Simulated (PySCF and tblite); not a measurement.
Results of a calculation; reference values are marked as such.
C6H7F, numbered as in [CH:1]#[C:2]/[CH:3]=[C:4](/[F:5])[CH2:6][CH3:7].

The ensemble was built from 60 distance-geometry starts (ETKDG, MMFF94s, GFN2-xTB) and rests on GFN2-xTB geometries. Weights use B3LYP-D3(BJ)/def2-SVP (IEF-PCM, dimethylsulfoxide) energies plus GFN2-xTB zero-point and thermal terms (modes under about 100 cm⁻¹ blended into free rotors). Symmetry numbers and mirror images are counted. Conformers within 2.5 kcal/mol (GFN2-xTB free energy) were kept, 5 at most. GIAO shieldings: B97-2/pcSseg-1 (IEF-PCM, dimethylsulfoxide). Shifts are against TMS (¹H), TMS (¹³C) at the same level. Codes: tblite and PySCF.

(1) Predict the averaged NMR shifts at 298.15 K.

(2) How do the conformers differ?

Shifts are unscaled: against experiment ¹³C can be off by 15 ppm or more and ¹H by 0.8 ppm.

## Answers

(1) ¹H: 5.47 (H3, 1H), 3.22 (H1, 1H), 2.79 (H6, 2H), 1.33 (H7, 3H) ppm. ¹³C: 190.2 (C4), 90.8 (C3), 90.4 (C1), 81.1 (C2), 30.4 (C6), 15.6 (C7) ppm.

(2) Torsions listed: F5–C4–C6–C7. Of a mirror pair one member is shown.
```csv
conformer,shape,weight %
1,-75°,98.7
2,180°,1.3
```

```
signal      1      2  average
    H1   3.22   3.11     3.22
    H3   5.47   5.71     5.47
    H6   2.79   2.78     2.79
    H7   1.32   1.65     1.33
    C1   90.3   91.5     90.4
    C2   81.1   80.6     81.1
    C3   90.8   91.0     90.8
    C4  190.2  186.5    190.2
    C6   30.4   32.5     30.4
    C7   15.7   14.2     15.6
```

Timing: the run behind this (14 atoms in its input) took 82 s of wall time on one thread of Intel Xeon 6975P-C. The host was shared with other jobs, which can slow a run.
